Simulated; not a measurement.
U II, 91 electrons, occupied as [Rn] 5f(5/2: 3, 7/2: 0) 7s1 7p(1/2: 1, 3/2: 0) (not the ground configuration).

All-electron calculation, Dirac Kohn-Sham, BLYP, spin-unpolarised, spherical densities, finite nucleus; Fermi nuclear charge, rms radius 5.8571 fm. Program: a radial shooting solver on a logarithmic mesh with Libxc functionals.

Energy parts (hartree):
total: -28065.8829
kinetic: 34318.8077
electron-nucleus: -72350.2866
Hartree: 10445.0413
exchange-correlation: -479.4454

Orbitals (lengths in bohr, moments of r in powers of bohr; <r^-3> diverges for s and p1/2; r(max) is where P^2 peaks; r(90%) holds 90 % of the orbital's charge):
[
 {"orbital": "1s1/2", "occ.": "2", "eigenvalue (hartree)": "-4250.524", "<r^4>": "1.964e-07", "r(max)": "0.008131", "<r^-3>": "-", "r(90%)": "0.0253", "small-component weight": "1.27e-01"},
 {"orbital": "2s1/2", "occ.": "2", "eigenvalue (hartree)": "-794.1457", "<r^4>": "0.00002664", "r(max)": "0.04857", "<r^-3>": "-", "r(90%)": "0.0895", "small-component weight": "3.00e-02"},
 {"orbital": "2p1/2", "occ.": "2", "eigenvalue (hartree)": "-766.6489", "<r^4>": "0.00001520", "r(max)": "0.03464", "<r^-3>": "-", "r(90%)": "0.0775", "small-component weight": "3.02e-02"},
 {"orbital": "2p3/2", "occ.": "4", "eigenvalue (hartree)": "-625.9866", "<r^4>": "0.00002871", "r(max)": "0.04357", "<r^-3>": "35340", "r(90%)": "0.0910", "small-component weight": "2.55e-02"},
 {"orbital": "3s1/2", "occ.": "2", "eigenvalue (hartree)": "-200.6689", "<r^4>": "0.0009472", "r(max)": "0.1371", "<r^-3>": "-", "r(90%)": "0.217", "small-component weight": "1.03e-02"},
 {"orbital": "3p1/2", "occ.": "2", "eigenvalue (hartree)": "-187.9727", "<r^4>": "0.0008019", "r(max)": "0.1268", "<r^-3>": "-", "r(90%)": "0.209", "small-component weight": "1.03e-02"},
 {"orbital": "3p3/2", "occ.": "4", "eigenvalue (hartree)": "-155.5668", "<r^4>": "0.001274", "r(max)": "0.1446", "<r^-3>": "8764", "r(90%)": "0.235", "small-component weight": "8.89e-03"},
 {"orbital": "3d3/2", "occ.": "4", "eigenvalue (hartree)": "-135.1335", "<r^4>": "0.0008069", "r(max)": "0.1112", "<r^-3>": "1560", "r(90%)": "0.210", "small-component weight": "8.79e-03"},
 {"orbital": "3d5/2", "occ.": "6", "eigenvalue (hartree)": "-128.5558", "<r^4>": "0.0009214", "r(max)": "0.1159", "<r^-3>": "1200", "r(90%)": "0.217", "small-component weight": "8.44e-03"},
 {"orbital": "4s1/2", "occ.": "2", "eigenvalue (hartree)": "-51.31988", "<r^4>": "0.01925", "r(max)": "0.3051", "<r^-3>": "-", "r(90%)": "0.459", "small-component weight": "3.73e-03"},
 {"orbital": "4p1/2", "occ.": "2", "eigenvalue (hartree)": "-45.56311", "<r^4>": "0.01957", "r(max)": "0.3009", "<r^-3>": "-", "r(90%)": "0.462", "small-component weight": "3.64e-03"},
 {"orbital": "4p3/2", "occ.": "4", "eigenvalue (hartree)": "-37.11469", "<r^4>": "0.02985", "r(max)": "0.3354", "<r^-3>": "2310", "r(90%)": "0.513", "small-component weight": "3.11e-03"},
 {"orbital": "4d3/2", "occ.": "4", "eigenvalue (hartree)": "-27.85824", "<r^4>": "0.03137", "r(max)": "0.3231", "<r^-3>": "385.5", "r(90%)": "0.521", "small-component weight": "2.90e-03"},
 {"orbital": "4d5/2", "occ.": "6", "eigenvalue (hartree)": "-26.30395", "<r^4>": "0.03526", "r(max)": "0.3331", "<r^-3>": "288.7", "r(90%)": "0.537", "small-component weight": "2.77e-03"},
 {"orbital": "4f5/2", "occ.": "6", "eigenvalue (hartree)": "-14.13994", "<r^4>": "0.03778", "r(max)": "0.2834", "<r^-3>": "71.16", "r(90%)": "0.546", "small-component weight": "2.43e-03"},
 {"orbital": "4f7/2", "occ.": "8", "eigenvalue (hartree)": "-13.73511", "<r^4>": "0.04000", "r(max)": "0.2877", "<r^-3>": "66.60", "r(90%)": "0.554", "small-component weight": "2.38e-03"},
 {"orbital": "5s1/2", "occ.": "2", "eigenvalue (hartree)": "-11.61273", "<r^4>": "0.3495", "r(max)": "0.6344", "<r^-3>": "-", "r(90%)": "0.943", "small-component weight": "1.20e-03"},
 {"orbital": "5p1/2", "occ.": "2", "eigenvalue (hartree)": "-9.37265", "<r^4>": "0.4203", "r(max)": "0.6527", "<r^-3>": "-", "r(90%)": "0.989", "small-component weight": "1.11e-03"},
 {"orbital": "5p3/2", "occ.": "4", "eigenvalue (hartree)": "-7.37388", "<r^4>": "0.6478", "r(max)": "0.7246", "<r^-3>": "544.3", "r(90%)": "1.10", "small-component weight": "9.24e-04"},
 {"orbital": "5d3/2", "occ.": "4", "eigenvalue (hartree)": "-4.07953", "<r^4>": "1.113", "r(max)": "0.7841", "<r^-3>": "74.77", "r(90%)": "1.27", "small-component weight": "7.31e-04"},
 {"orbital": "5d5/2", "occ.": "6", "eigenvalue (hartree)": "-3.78350", "<r^4>": "1.267", "r(max)": "0.8079", "<r^-3>": "55.19", "r(90%)": "1.31", "small-component weight": "6.91e-04"},
 {"orbital": "5f5/2", "occ.": "3", "eigenvalue (hartree)": "-0.42253", "<r^4>": "14.96", "r(max)": "1.055", "<r^-3>": "5.789", "r(90%)": "2.35", "small-component weight": "2.98e-04"},
 {"orbital": "5f7/2", "occ.": "0", "eigenvalue (hartree)": "-0.39154", "<r^4>": "17.32", "r(max)": "1.076", "<r^-3>": "5.250", "r(90%)": "2.43", "small-component weight": "2.84e-04"},
 {"orbital": "6s1/2", "occ.": "2", "eigenvalue (hartree)": "-2.03911", "<r^4>": "8.419", "r(max)": "1.352", "<r^-3>": "-", "r(90%)": "2.09", "small-component weight": "2.92e-04"},
 {"orbital": "6p1/2", "occ.": "2", "eigenvalue (hartree)": "-1.39039", "<r^4>": "13.65", "r(max)": "1.475", "<r^-3>": "-", "r(90%)": "2.36", "small-component weight": "2.33e-04"},
 {"orbital": "6p3/2", "occ.": "4", "eigenvalue (hartree)": "-1.06051", "<r^4>": "23.35", "r(max)": "1.668", "<r^-3>": "86.35", "r(90%)": "2.71", "small-component weight": "1.80e-04"},
 {"orbital": "7s1/2", "occ.": "1", "eigenvalue (hartree)": "-0.37938", "<r^4>": "327.8", "r(max)": "3.273", "<r^-3>": "-", "r(90%)": "5.25", "small-component weight": "4.81e-05"},
 {"orbital": "7p1/2", "occ.": "1", "eigenvalue (hartree)": "-0.25216", "<r^4>": "717.3", "r(max)": "3.920", "<r^-3>": "-", "r(90%)": "6.40", "small-component weight": "3.25e-05"},
 {"orbital": "7p3/2", "occ.": "0", "eigenvalue (hartree)": "-0.21321", "<r^4>": "1136", "r(max)": "4.451", "<r^-3>": "10.53", "r(90%)": "7.17", "small-component weight": "2.63e-05"}
]

The highest occupied level is 7p1/2 at -6.862 eV. The configuration is held as typed, so some empty levels lie below it. The density falls to 0.001 e/bohr^3 at r = 5.18 bohr. The electron density at the nucleus is 6.137e+06 e/bohr^3.

The calculation behind this took 0.28 s on one thread (processor not recorded).
